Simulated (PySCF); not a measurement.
**Md⁺ (mendelevium, charge +1) across methods**

[Rn] 5f13 7s1, high-spin 3F determinant. Computed with PySCF 2.14 in cc-pVDZ-X2C (9s8p6d4f1g, 100 functions), with the spin-free X2C one-electron Hamiltonian (Gaussian nucleus).

| method | E (hartree) | mean ε 5f α (eV) | mean ε 5f β (eV) | mean ε 7s α (eV) | Σ⟨r²⟩ (bohr²) | ⟨S²⟩ |
| --- | --- | --- | --- | --- | --- | --- |
| UHF | -35635.11848 | -20.441 | -19.421 | -11.704 | 66.77 | 2.001 |
| LDA | -35626.26 | -12.698 | -12.003 | -10.282 | 66.03 | 2.000 |
| r2SCAN | -35645.26 | -12.596 | -11.834 | -10.097 | 66.14 | 2.001 |
| PBE | -35646.96 | -12.460 | -11.766 | -9.990 | 66.23 | 2.000 |

(1) Estimate the same row for PBE0.

Spin-orbit coupling, absent here, splits the open shell strongly.

Results:

(1) E (hartree) = -35645.61; mean ε 5f α (eV) = -14.682; mean ε 5f β (eV) = -13.923; mean ε 7s α (eV) = -10.528; Σ⟨r²⟩ (bohr²) = 66.11; ⟨S²⟩ = 2.000.
